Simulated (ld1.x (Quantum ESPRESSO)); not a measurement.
**Logarithmic derivatives: Ra, TM**

Ra, norm-conserving Troullier–Martins (Kleinman–Bylander form), made with ld1.x (Quantum ESPRESSO) 7.5 (PBE, scalar-relativistic). Core [Xe] 4f14 5d10 6s2, reference 6p6 6d0 7s0 7p0 (charge +2). Waves: 7s (bound, empty): rc 3.10 bohr; 6p (bound): rc 2.30 bohr; 6d (bound, empty): rc 2.95 bohr; 5f channel at 0.5 Ry: rc 2.75 bohr. Local part: the f channel. Core correction: Bessel-smoothed model core, default radius (core density twice the valence density).

The phase is arctan(r·u′/u) with u = r·R(r), unwrapped; energies in Ry, scanned from -4 to 5 Ry. A pole is an energy at which the radial function vanishes at the test radius. The pseudo phase is shifted by a multiple of π to meet the all-electron one at the reference energy, and phase errors are pseudo minus all-electron; the curves can meet again beyond the range given. Levels narrower than the energy grid can be missing from the lists of poles.

Task: For each channel, where are the poles, and over which energies does the pseudopotential scatter like the atom?

Result:

| channel | radius (bohr) | reference energy (Ry) | poles, all-electron | poles, pseudo | unbroken range about the reference energy with phases within 0.05 rad | phase error 1 Ry above the reference energy (rad) |
| --- | --- | --- | --- | --- | --- | --- |
| s | 3.33 | -0.93 | -3.41, 1.39 | 0.62 | -2.9 to -0.6 | -0.086 |
| p | 3.33 | -2.11 | -1.87, 2.87 | -1.85, 1.81 | -2.2 to -1.1 | +0.047 |
| d | 3.33 | -0.86 | 0.06 | 0.15 | below 0.8 | +0.021 |
| f | 3.33 | 0.50 | -0.36, 2.84 | none | 0.4 to 0.6 | +1.320 |

Note: ghost states, extra bound levels that the all-electron valence spectrum of the same l lacks: s at -1359.9 eV, p at -402.6 eV, s at -190.9 eV, d at -189.9 eV. A true bound ghost makes a file unfit for plane-wave use.

Phases in the d channel:

```tsv
E (Ry)	all-electron	pseudo
-4.00	1.394	1.395
-3.52	1.376	1.378
-3.04	1.352	1.355
-2.56	1.315	1.319
-2.08	1.252	1.258
-1.60	1.108	1.116
-1.12	0.455	0.464
-0.64	-1.184	-1.180
-0.16	-1.508	-1.494
0.32	-1.626	-1.600
0.80	-1.713	-1.665
1.28	-1.819	-1.720
1.76	-2.039	-1.783
2.24	-2.925	-1.870
2.72	-4.178	-2.025
3.20	-4.471	-2.393
3.68	-4.580	-3.336
4.16	-4.639	-4.085
4.64	-4.679	-4.354
```

Time and hardware: the calculation behind this took 1.8 s on one thread (processor not recorded).
